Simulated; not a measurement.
Species: Co2+. Configuration: [Ne] 3s1 3p6 3d7 4s1 (not the ground configuration).

Calculated with a radial shooting solver on a logarithmic mesh with Libxc functionals: Dirac Kohn-Sham, exchange-only LDA, spin-unpolarised, spherical densities, finite nucleus; open shells are shared between the two j in proportion to 2j + 1; Fermi nuclear charge, rms radius 3.7875 fm.

Energy parts (hartree):
| part | energy |
|---|---|
| total | -1383.84421 |
| kinetic | 1405.49577 |
| electron-nucleus | -3300.58221 |
| Hartree | 564.94452 |
| exchange | -53.70229 |

Orbitals (lengths in bohr, moments of r in powers of bohr; r(max) is where P^2 peaks):
orbital  occ.  eigenvalue (hartree)   r(max)
1s1/2       2             -279.4660  0.03684
2s1/2       2             -33.96942   0.2135
2p1/2       2             -29.65126   0.1701
2p3/2       4             -29.10708   0.1727
3s1/2       1              -4.70013   0.6672
3p1/2       2              -3.40357   0.6697
3p3/2       4              -3.33324   0.6772
3d3/2     2.8              -1.22369   0.6489
3d5/2     4.2              -1.21556   0.6513
4s1/2       1              -0.82688    2.020

The highest occupied level is 4s1/2 at -22.500 eV. The electron density at the nucleus is 1.703e+04 e/bohr^3. The density falls to 0.001 e/bohr^3 at r = 3.52 bohr. Summed over all electrons, <r^2> = 20.02 bohr^2, which gives a Langevin (diamagnetic) susceptibility term of -15.9 x 10^-6 cm^3/mol.

The run behind this took 0.11 s (wall time) on one thread (processor not recorded).
